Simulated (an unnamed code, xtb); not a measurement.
**Relative energy of two structures of C3H8AlBO**

Structure X: a singlet given by its coordinates. Structure Y: a singlet given by its coordinates. Both are isolated molecules in the gas phase, relaxed with r2SCAN-D4/def2-SVP.

X (Å):

```yaml
atoms:
  - { symbol: C, position_ang: [-1.2019, 1.4194, 0.0421] }
  - { symbol: C, position_ang: [-0.9846, 0.0771, -0.0802] }
  - { symbol: C, position_ang: [2.8726, -1.2279, -1.7892] }
  - { symbol: Al, position_ang: [1.8571, -0.2862, -0.4366] }
  - { symbol: B, position_ang: [-2.5511, 1.9253, 0.5172] }
  - { symbol: O, position_ang: [0.1331, -0.5049, -0.4832] }
  - { symbol: H, position_ang: [-2.7764, 3.1057, 0.6591] }
  - { symbol: H, position_ang: [-3.4296, 1.1257, 0.7637] }
  - { symbol: H, position_ang: [-0.3635, 2.0850, -0.2119] }
  - { symbol: H, position_ang: [-1.7927, -0.6354, 0.1488] }
  - { symbol: H, position_ang: [2.4236, 0.6078, 0.7380] }
  - { symbol: H, position_ang: [2.2313, -1.8283, -2.4539] }
  - { symbol: H, position_ang: [3.6182, -1.9041, -1.3359] }
  - { symbol: H, position_ang: [3.4440, -0.5245, -2.4204] }
```

Close contacts (Å): C1–C2 1.37, C1–B5 1.52, C2–O6 1.32, C3–Al4 1.94, Al4–O6 1.74, C1–H9 1.10, C2–H10 1.10, C3–H12 1.10, C3–H13 1.10, C3–H14 1.10, Al4–H11 1.58, B5–H7 1.21, B5–H8 1.21.

Y (Å):

```xyz
14

C    -2.7827    1.8830    0.1381
C     2.1519    1.2547   -1.6456
C     1.1215    2.0364   -1.9953
Al   -0.8168    1.8955    0.1353
B    -3.0892    0.4061   -0.0469
O    -0.0929    2.0474   -1.4127
H    -3.2004   -0.0704   -1.1548
H    -3.1271   -0.3407    0.9087
H    -3.0286    2.5544   -0.7023
H    -3.0125    2.3187    1.1262
H     0.0829    1.8928    1.4330
H     3.0911    1.3176   -2.1984
H     2.0815    0.5393   -0.8201
H     1.1978    2.7365   -2.8395
```

Close contacts (Å): C1–Al4 1.97, C1–B5 1.52, C2–C3 1.34, C3–O6 1.35, Al4–O6 1.72, C1–H9 1.10, C1–H10 1.10, C2–H12 1.09, C2–H13 1.09, C3–H14 1.10, Al4–H11 1.58, B5–H7 1.21, B5–H8 1.21.

Question: Estimate which is lower in electronic energy at CCSD(T)/def2-SVP + ΔMP2/def2-TZVPP, and by roughly how much.

Answer: The CCSD(T)/def2-SVP + ΔMP2/def2-TZVPP calculation puts structure X lower, by 11.9 kJ/mol.

How the difference moves with the method:

| level | geometry | E(Y) − E(X) (kJ/mol) | departure from the last row (kJ/mol) | job, with rough time for the two |
| --- | --- | --- | --- | --- |
| r2SCAN-D4/def2-SVP | r2SCAN-D4/def2-SVP | +21.1 | +9.2 | optimisation, 3.2 min |
| HF/def2-SVP | r2SCAN-D4/def2-SVP | +26.8 | +14.9 | part of the CCSD(T) run |
| MP2/def2-SVP | r2SCAN-D4/def2-SVP | +18.0 | +6.1 | part of the CCSD(T) run |
| CCSD(T)/def2-SVP | r2SCAN-D4/def2-SVP | +14.2 | +2.3 | single point |
| CCSD(T)/def2-SVP + ΔMP2/def2-TZVPP | r2SCAN-D4/def2-SVP | +11.9 |  | single point, 29 s |

The levels shown agree on the order. The largest departure from CCSD(T)/def2-SVP + ΔMP2/def2-TZVPP is that of HF/def2-SVP, 14.9 kJ/mol. A small imaginary or near-zero mode remains, so no thermal terms are given. Levels run at GFN2-xTB geometries aren't shown. The last row adds to CCSD(T) the change of the MP2 difference between the two basis sets, here −2.3 kJ/mol.

The correlated steps freeze 10 core orbitals. Run with the unnamed code, xtb 6.7.1; the last row on 2 threads of Intel(R) Xeon(R) 6975P-C (Granite Rapids) on a shared host.

Wall-clock times with 14 atoms in the input: unnamed code (10 runs), 0.18 s to 2.1 min each. They ran on 2 threads of Intel Xeon 6975P-C (Granite Rapids). Each time covers all that its run computed. The machines were shared with other jobs. The unnamed code was a development build.
